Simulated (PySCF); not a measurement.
# The 16-electron isoelectronic series, non-relativistic

Calculated with PySCF 2.14 from differences of total energies of unrestricted determinants, without spin-orbit coupling. Each ion has its own even-tempered basis scaled to its charge (16s10p4d4f for the first); frozen: 1s2. Ionisation energies in eV.

| ion | configuration | UHF | MP2 (outer shells) | CCSD (outer shells) | CCSD(T) (outer shells) | LDA | PBE | PBE0 | NIST (with spin-orbit, Breit and QED) |
| --- | --- | --- | --- | --- | --- | --- | --- | --- | --- |
| Pa⁷⁵⁺ | [Ne] 3s2 3p4 (3P) | 9515.6 | 9516.5 | 9516.5 | 9516.5 | n/a | n/a | n/a | 9790 ± 100 (t) |
| U⁷⁶⁺ | [Ne] 3s2 3p4 (3P) | 9757.2 | 9758.2 | 9758.1 | 9758.2 | 9760.7 | 9762.6 | 9761.8 | 10040 ± 110 (t) |
| Pu⁷⁸⁺ | [Ne] 3s2 3p4 (3P) | 10249.9 | 10250.9 | 10250.8 | 10250.8 | 10253.5 | 10255.4 | 10254.6 | 10570 ± 120 (t) |
| Cm⁸⁰⁺ | [Ne] 3s2 3p4 (3P) | 10754.6 | 10755.6 | 10755.5 | 10755.5 | 10758.1 | 10760.1 | 10759.3 | 11100 ± 150 (t) |
| Cf⁸²⁺ | [Ne] 3s2 3p4 (3P) | 11271.3 | 11272.3 | 11272.2 | 11272.2 | 11274.9 | 11277.0 | 11276.1 | 11650 ± 170 (t) |
| Fm⁸⁴⁺ | [Ne] 3s2 3p4 (3P) | 11800.1 | 11801.0 | 11801.0 | 11801.0 | 11803.7 | 11805.8 | 11804.9 | 12220 ± 200 (t) |
| No⁸⁶⁺ | [Ne] 3s2 3p4 (3P) | 12340.9 | 12342.0 | 12341.9 | 12341.9 | 12344.5 | 12346.8 | 12345.9 | 12800 ± 240 (t) |
| Rf⁸⁸⁺ | [Ne] 3s2 3p4 (3P) | 12894.0 | 12895.0 | 12895.0 | 12895.0 | 12897.7 | 12900.0 | 12899.0 | 13400 ± 300 (t) |
| Sg⁹⁰⁺ | [Ne] 3s2 3p4 (3P) | 13459.2 | 13460.2 | 13460.1 | 13460.1 | 13462.8 | 13465.2 | 13464.2 | 14000 ± 300 (t) |
| Hs⁹²⁺ | [Ne] 3s2 3p4 (3P) | 14036.3 | 14037.2 | 14037.2 | 14037.2 | 14039.9 | 14042.4 | 14041.4 | 14600 ± 400 (t) |

Each ion has its own basis, so a series isn't perfectly smooth.

NIST values marked (s) are semi-empirical, (t) theoretical. Open shells are high-spin determinants of the terms that Hund's rules give; for the heavier ions, far from LS coupling, these are not the ground levels.

All relativistic terms are absent from the calculated values; where these lie close to NIST, scalar and spin-orbit shifts of opposite sign can cancel.
